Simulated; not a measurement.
Input file:

```yaml
crystal:
  periodic: [false, false, false]
  atoms:
    - { symbol: Al, position_ang: [0.0, 0.0, 0.0] }
    - { symbol: F, position_ang: [0.0, 0.0, 2.04] }
    - { symbol: O, position_ang: [1.5415, 0.0, -0.89] }
    - { symbol: H, position_ang: [1.8414, -0.9519, -1.0449] }
    - { symbol: O, position_ang: [-1.5415, 0.0, -0.89] }
    - { symbol: H, position_ang: [-2.0512, -0.8467, -0.6815] }
    - { symbol: "N", position_ang: [0.0995, 2.1044, 0.7] }
    - { symbol: H, position_ang: [0.493, 2.3259, 1.659] }
    - { symbol: H, position_ang: [-0.2465, 2.8877, 0.0753] }
    - { symbol: H, position_ang: [0.0583, 1.2332, 1.7877] }
basis:
  gaussian: { orbitals: "6-31G*" }
hamiltonian:
  xc: hf
relax:
  f_tol: 0.15
  max_steps: 25
  restrain:
    - { distance: [0, 6], at: 1.92, k: 30.0 }
    - { distance: [9, 1], at: 0.92, k: 30.0 }
    - { distance: [0, 1], at: 2.89, k: 30.0 }
    - { distance: [9, 6], at: 2.26, k: 30.0 }
```

Launched with:

```bash
$ dft run input.yaml --threads 1 --pin off --max-ram 2048MiB --backend cpu --events-out ev --progress --plain --runs-dir out
```

Hardware: 1 thread of Arm Neoverse V2 (shared host).

**Question.** Roughly how long does this run take, and how much memory?

**Answer.** 27 s, with a peak of 0.15 GiB, for 15 ionic steps.
